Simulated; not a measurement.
Ideal-gas functions of `Cl[SiH]1PS1` at 800 K and 1 bar, from a frequency run at PBE0-D4/def2-TZVP.

Molar mass 128.6 g/mol, point group C1 (symmetry number 1), electronic degeneracy 1, moments of inertia 100.85, 297.561, 351.753 u Å². Harmonic wavenumbers (cm⁻¹, unscaled): 149, 182, 393, 454, 510, 590, 653, 692, 804, 816, 2286, 2356.

Use S(trans) = R[1.5 ln M + 2.5 ln T − 1.1517]; rotational temperatures θ = 24.2544 K / I; S(rot) = R[ln(√π/σ · √(T³/θAθBθC)) + 1.5]; for each mode x = 1.438777 ν̃/T, S = R[x/(eˣ − 1) − ln(1 − e⁻ˣ)] and H = RT x/(eˣ − 1); 1 cm⁻¹ = 0.0119627 kJ/mol; R = 8.31446 J/(mol·K).

Task: By hand: the entropy, in J/(mol·K).

Result: Translation 189.9. Rotation: θ = 0.2405, 0.0815, 0.069 K, giving 128.1. Vibration, mode by mode: 19.29, 17.64, 11.37, 10.23, 9.32, 8.20, 7.44, 7.01, 5.94, 5.83, 0.71, 0.64, in all 103.6. Electronic 0.0. Sum 421.6 J/(mol·K).

Task: By hand: H − E and G − E in kJ/mol, counted from the electronic energy.

Result: Zero-point energy ½ × 9885 × 0.0119627 = 59.1; thermal vibration 41.7; translation, rotation and pV give 4 RT = 26.6. H − E = 127.4 kJ/mol, and G − E = 127.4 − 800 × 421.6/1000 = -209.9 kJ/mol.

Vibration gives 25 % of the entropy, 19.3 J/(mol·K) of it from the mode under 150 cm⁻¹: soft modes count most, and the harmonic formula is weakest for them. The sum counts one conformer and one mirror image; others add a mixing term.

Wall times of runs on this molecule (6 atoms): PBE0-D4/def2-TZVP relaxation, 19 s; PBE0-D4/def2-TZVP vibrational analysis, 84 s. They ran on 2 threads of Arm Neoverse V2. The hosts were shared with other jobs. The program was a development build.
